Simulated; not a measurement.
Valence configurations of Hs I (all share [Rn]). All-electron calculation, Dirac Kohn-Sham, PBE, spin-unpolarised, spherical densities, finite nucleus; open shells fill j = l - 1/2 first; Fermi nuclear charge, rms radius 5.97 fm (estimated from 0.836 A^(1/3) + 0.57 fm). Program: a radial shooting solver on a logarithmic mesh with Libxc functionals. Energies are relative to 5f14 6d6 7s2; eigenvalues in eV.

[
 {"valence": "5f14 6d6 7s2", "E (eV)": "0.000", "e(5f5/2)": "-44.126", "e(5f7/2)": "-39.641", "e(6d3/2)": "-6.031", "e(6d5/2)": "-4.160", "e(7p1/2)": "-"},
 {"valence": "5f13 6d6 7s2 7p1", "E (eV)": "41.043", "e(5f5/2)": "-52.764", "e(5f7/2)": "-48.144", "e(6d3/2)": "-9.121", "e(6d5/2)": "-6.865", "e(7p1/2)": "-3.286"},
 {"valence": "5f13 6d7 7s2", "E (eV)": "37.949", "e(5f5/2)": "-50.043", "e(5f7/2)": "-45.425", "e(6d3/2)": "-7.116", "e(6d5/2)": "-5.002", "e(7p1/2)": "-"},
 {"valence": "5f14 6d6 7s1.5 7p0.5", "E (eV)": "2.619", "e(5f5/2)": "-44.755", "e(5f7/2)": "-40.269", "e(6d3/2)": "-6.575", "e(6d5/2)": "-4.676", "e(7p1/2)": "-2.668"},
 {"valence": "5f14 6d6 7s1 7p1", "E (eV)": "5.285", "e(5f5/2)": "-45.355", "e(5f7/2)": "-40.869", "e(6d3/2)": "-7.088", "e(6d5/2)": "-5.162", "e(7p1/2)": "-2.965"},
 {"valence": "5f14 6d5 7s2 7p1", "E (eV)": "2.245", "e(5f5/2)": "-46.692", "e(5f7/2)": "-42.205", "e(6d3/2)": "-7.892", "e(6d5/2)": "-5.879", "e(7p1/2)": "-3.196"},
 {"valence": "5f13 6d8 7p1", "E (eV)": "46.177", "e(5f5/2)": "-49.952", "e(5f7/2)": "-45.336", "e(6d3/2)": "-7.387", "e(6d5/2)": "-5.309", "e(7p1/2)": "-2.796"},
 {"valence": "5f12 6d6 7s2 7p2", "E (eV)": "89.828", "e(5f5/2)": "-61.735", "e(5f7/2)": "-56.978", "e(6d3/2)": "-12.395", "e(6d5/2)": "-9.762", "e(7p1/2)": "-4.218"},
 {"valence": "5f13 6d5 7s2 7p2", "E (eV)": "45.115", "e(5f5/2)": "-55.528", "e(5f7/2)": "-50.903", "e(6d3/2)": "-11.082", "e(6d5/2)": "-8.687", "e(7p1/2)": "-4.120"},
 {"valence": "5f11 6d7 7s2 7p2", "E (eV)": "139.56", "e(5f5/2)": "-67.971", "e(5f7/2)": "-63.081", "e(6d3/2)": "-13.690", "e(6d5/2)": "-10.824", "e(7p1/2)": "-4.300"}
]

NIST lists [Rn] 5f14 6d6 7s2 as the ground configuration; this level of theory agrees among the configurations tried. The energies are those of spherical spin-averaged densities, not of single terms.

Timing: 10 timed runs behind this took 0.25 to 0.29 s of wall time each (median 0.28 s), on one thread (processor not recorded).
